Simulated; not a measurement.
Starting geometry of a relaxation: SH3, start shape: trigonal planar.

```xyz
4

S      0.0000     0.0000     0.0000
H      1.3243     0.0000     0.0000
H     -0.6622     1.1469     0.0000
H     -0.6622    -1.1469     0.0000
```
Charge 0, spin multiplicity 2.

Problem. Does this structure survive relaxation with Hartree-Fock/def2-TZVP, unrestricted, and what comes out?

Solution. After 13 energy evaluations the energy has fallen by 46.4 kcal/mol and the intended bonds are there, in a shape that is T-shaped. The end point (C2v): saddle of order 2, 1058i, 438i cm⁻¹. The lowest imaginary mode moves mainly H4, H3.
Pushed off the saddle, the structure relaxes by a further 19.4 kcal/mol and now it ends as separated H2S + H (closest contact H2···H4 4.7 Å), SMILES S.[H]. No longer counted as bonds: S1–H4 (1.50 → 5.12 Å). The end point (Cs): very flat minimum (lowest mode 4 cm⁻¹; its symmetry is not resolved).

Final geometry:
```xyz
4

S     -0.4545     1.0105     0.0000
H      0.7417     0.4349     0.0000
H      0.0332     2.2452     0.0000
H     -0.3205    -4.1045     0.0000
```

At the end point <S²> = 0.75. At the end point: Which piece holds the spin is not read from the run. At the end point: Distances between the pieces and their soft modes are only loosely converged. Bonds are judged by distance (1.2 times the sum of covalent radii, 1.32 for bridging hydrogen, 1.5 where pieces are held stiffly; atoms across a flat four-ring of two O, N, S or halogen bridges, and doubly bridged s-block atoms, are not joined).
